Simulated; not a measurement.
Values are calculated unless marked as measured or tabulated.
Species: Ce III. Configuration: [Xe] 4f1.75 6p0.25 (fractional occupations, a model configuration). Code: a radial shooting solver on a logarithmic mesh with Libxc functionals. Model: scalar-relativistic Kohn-Sham, exchange-only B88, spin-polarised, spherical densities, point nucleus; open shells are filled with parallel spins first (spin-orbit coupling, left out, can overturn this in heavy ions).

Normalised radial functions P(r) = r R(r), r in bohr:

r,5s up,6s up
0.0008641,0.0303,0.0117
0.001181,0.0393,0.0152
0.0016,0.0504,0.0195
0.002186,0.0644,0.0249
0.002986,0.0811,0.0314
0.004047,0.0996,0.0385
0.005529,0.1194,0.0462
0.007493,0.1366,0.0529
0.01024,0.1471,0.0569
0.01398,0.1420,0.0549
0.01895,0.1120,0.0433
0.02589,0.0464,0.0179
0.03537,-0.0544,-0.0211
0.04794,-0.1649,-0.0639
0.06549,-0.2355,-0.0911
0.08948,-0.1863,-0.0719
0.1213,0.0109,0.0047
0.1657,0.2672,0.1037
0.2245,0.3346,0.1285
0.3067,0.0415,0.0128
0.419,-0.4050,-0.1586
0.5679,-0.4717,-0.1728
0.7759,0.0629,0.0503
1.06,0.7389,0.2893
1.437,0.9552,0.2491
1.962,0.6708,-0.1029
2.681,0.2764,-0.4870
3.634,0.0665,-0.6011
4.964,0.0076,-0.4186
6.728,0.0004,-0.1663
9.191,0.0000,-0.0314
12.56,0.0000,-0.0023

5s up: eigenvalue -50.920 eV, 4 radial nodes at r = 0.0302, 0.120, 0.316, 0.755 bohr, <r> = 1.53 bohr, 90 % of the charge inside 2.20 bohr. 6s up (empty): eigenvalue -13.389 eV, 5 radial nodes at r = 0.0302, 0.120, 0.314, 0.734, 1.82 bohr, <r> = 3.82 bohr, 90 % of the charge inside 5.46 bohr.

The calculation behind this needed 0.39 s (wall time) on one thread (processor not recorded).
